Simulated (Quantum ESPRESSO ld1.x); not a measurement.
All-electron atom: Nb2.25+ in [Kr] 4d(up 1.75, down 1) (fractional occupations, a model configuration). All-electron calculation, scalar-relativistic Kohn-Sham, LDA (Slater exchange, Perdew-Zunger correlation), spin-polarised, spherical densities, point nucleus. Program: ld1.x of Quantum ESPRESSO 7.5.

Normalised radial functions P(r) = r R(r), r in bohr:

r	4s down	4p down	4d down
0.001402	0.0441	0.0008	0.0000
0.002109	0.0631	0.0017	0.0000
0.003171	0.0889	0.0035	0.0000
0.004769	0.1223	0.0073	0.0001
0.007115	0.1610	0.0149	0.0002
0.0107	0.2003	0.0304	0.0005
0.01609	0.2242	0.0598	0.0015
0.0242	0.2038	0.1118	0.0047
0.03639	0.1021	0.1916	0.0133
0.05472	-0.0962	0.2859	0.0357
0.08228	-0.3169	0.3338	0.0859
0.1228	-0.3508	0.2251	0.1764
0.1846	-0.0028	-0.1120	0.2978
0.2776	0.5018	-0.4772	0.3644
0.4175	0.4427	-0.3955	0.2351
0.6278	-0.3927	0.2840	-0.1411
0.9441	-1.0591	0.9292	-0.5835
1.42	-0.8207	0.8753	-0.7819
2.118	-0.2797	0.4001	-0.6333
3.185	-0.0354	0.0799	-0.3118
4.79	-0.0012	0.0052	-0.0773

4s down: eigenvalue -78.888 eV, 3 radial nodes at r = 0.0458, 0.185, 0.532 bohr, <r> = 1.15 bohr, 90 % of the charge inside 1.68 bohr. 4p down: eigenvalue -54.811 eV, 2 radial nodes at r = 0.165, 0.543 bohr, <r> = 1.29 bohr, 90 % of the charge inside 1.91 bohr. 4d down: eigenvalue -21.801 eV, 1 radial node at r = 0.551 bohr, <r> = 1.82 bohr, 90 % of the charge inside 2.85 bohr.

The calculation behind this took 0.81 s of wall time on one thread of Intel Xeon at 2.6 GHz. The host was shared with other jobs, which can slow a run.
